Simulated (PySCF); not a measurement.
Static response to an electric field

Compound: In(THT)H3, C4H11InS.
Structure used (PBE0-D3(BJ)/def2-SVP), in Å, numbered top down from 1:
```xyz
17
C4H11InS angstrom
In     1.120    1.042   -2.357
S      1.001    0.916    0.391
C      1.012   -0.900    0.677
C     -0.353   -1.236    1.267
C     -1.366   -0.346    0.559
C     -0.815    1.071    0.622
H      1.849   -1.139    1.348
H      1.171   -1.399   -0.290
H     -0.575   -2.307    1.139
H     -0.356   -1.024    2.349
H     -1.466   -0.655   -0.493
H     -2.364   -0.398    1.020
H     -1.210    1.736   -0.159
H     -0.985    1.538    1.604
H      2.844    1.035   -2.555
H      0.215    2.525   -2.481
H      0.250   -0.460   -2.580
```

Level: CAM-B3LYP/def2-SVPD (PySCF), static field, nuclei fixed, core orbitals frozen in the response. The polarisability tensor in these axes (au):

```
x   108.94   1.62  -9.01
y     1.62 107.39  -9.41
z    -9.01  -9.41 111.84
```

What are the eigenvalues, a third of the trace, and Δα (Δα² = ½Σ(αi − αj)² over the three pairs)?

Principal values 97.68, 106.61 and 123.88 au; mean 109.39 au = 16.21 Å³ = 18.04 × 10⁻⁴⁰ C²·m²/J; Δα = 23.07 au (21 % of the mean).

What is the dipole moment, and where does it point?

(-1.99, -1.89, 3.73) D, 4.63 D in size, pointing from the negative to the positive side. Measured along this direction, the outermost atoms are H15 at the negative end and H10 at the positive end.

Find the Langevin capture rate constant for NH4+ (18.034 u) meeting this molecule (205.962 u), k = 2.342 × 10⁻⁹ cm³/s × √(α in Å³ / reduced mass in u).

The reduced mass is 16.58 u, so k = 2.32 × 10⁻⁹ cm³/s. The formula leaves out the permanent dipole, which adds to the capture rate.

Form Σ f/ω² (atomic units) for the 10 lowest TDDFT singlets, given as eV and f, and set it beside the mean polarisability, which is this sum over all singlets: 5.86, 0.0008; 6.05, 0.0021; 6.15, 0.0006; 6.60, 0.2069; 7.00, 0.1030; 7.05, 0.0860; 7.11, 0.0245; 7.17, 0.0499; 7.22, 0.1155; 7.36, 0.2078.

They add up to 11.99 au, 11.0 % of the 109.39 au; the largest single term is 3.52 au, from the state at 6.60 eV. Terms in order: 0.02, 0.04, 0.01, 3.52, 1.56, 1.28, 0.36, 0.72, 1.64, 2.84 au. Higher excitations give the rest. The strengths listed sum to 0.797.

In a dilute gas of rigid molecules at 350 K, how does the orientational term μ²/3kT compare with the electronic polarisability?

In Gaussian units μ²/3kT = 147.82 Å³ against 16.21 Å³, a ratio of 9.12; the Debye molar polarisation (4π/3)N_A(α + μ²/3kT) is 413.8 cm³/mol, leaving out the vibrational part.

One conformer (not necessarily the lowest) at the PBE0-D3(BJ)/def2-SVP geometry, without solvent, vibrations or thermal averaging. Atoms past krypton carry effective core potentials; spin–orbit coupling is left out.

Time and hardware: the TDDFT CAM-B3LYP/def2-SVPD run behind this (17 atoms in its input) took 1.9 min of wall time on one thread of Arm Neoverse V1, with a peak memory of 1.2 GiB. The host was shared with other jobs.
